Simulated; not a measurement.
One change: `B[CH]([GeH3])C=N` becomes `B[CH](C)[GeH3]`.

PBE0-D4/def2-TZVP geometries, multiplicity 1. Each molecule was computed in one conformer, which needn't be the lowest.

Scalar relativity is left out up to krypton.

```csv
property,`B[CH]([GeH3])C=N`
HOMO–LUMO gap (PBE0/def2-TZVPP) / eV,6.33
HOMO energy (B3LYP/def2-TZVPP) / eV,-7.33
HOMO energy (ωB97M-V/def2-TZVPP) / eV,-9.96
LUMO energy (ωB97M-V/def2-TZVPP) / eV,0.63
size of the dipole moment (ωB97M-V/def2-TZVPP) / D,2.61
LUMO energy (PBE/def2-TZVPP) / eV,-2.19
```

(1) What does the change do to each property? (Estimate.)

Answers

(1) The calculation gave: 
```json
{"property": "HOMO–LUMO gap (PBE0/def2-TZVPP) / eV", "`B[CH](C)[GeH3]`": "7.13", "shift": "0.80"}
{"property": "HOMO energy (B3LYP/def2-TZVPP) / eV", "`B[CH](C)[GeH3]`": "-7.84", "shift": "-0.51"}
{"property": "HOMO energy (ωB97M-V/def2-TZVPP) / eV", "`B[CH](C)[GeH3]`": "-10.21", "shift": "-0.25"}
{"property": "LUMO energy (ωB97M-V/def2-TZVPP) / eV", "`B[CH](C)[GeH3]`": "0.93", "shift": "0.30"}
{"property": "size of the dipole moment (ωB97M-V/def2-TZVPP) / D", "`B[CH](C)[GeH3]`": "1.18", "shift": "-1.43"}
{"property": "LUMO energy (PBE/def2-TZVPP) / eV", "`B[CH](C)[GeH3]`": "-1.86", "shift": "0.33"}
```

With PBE0 the HOMO falls by 0.48 eV and the LUMO rises by 0.33 eV, so the gap widens by about 0.81 eV. PBE moves the HOMO by -0.81 eV and ωB97M-V by -0.25 eV. Dipoles are sizes alone; their direction can turn.

B3LYP here is the variant with VWN-RPA as its local correlation; programs differ in this.

Positive LUMOs are unbound, so they and the gaps depend on the basis.

Wall times of runs on species here (13 atoms): PBE0-D4/def2-TZVPP single point (2 runs), 3.6 to 6.5 s each on 2 to 4 threads, plus one NVIDIA H100 GPU for one of the runs; PBE0-D4/def2-TZVP relaxation (2 runs), 33 to 43 s each on 2 to 4 threads, plus one NVIDIA H100 GPU for one of the runs. They ran on AMD EPYC 7R13 or Arm Neoverse V1. The hosts and some GPUs were shared with other jobs. The program was a development build.
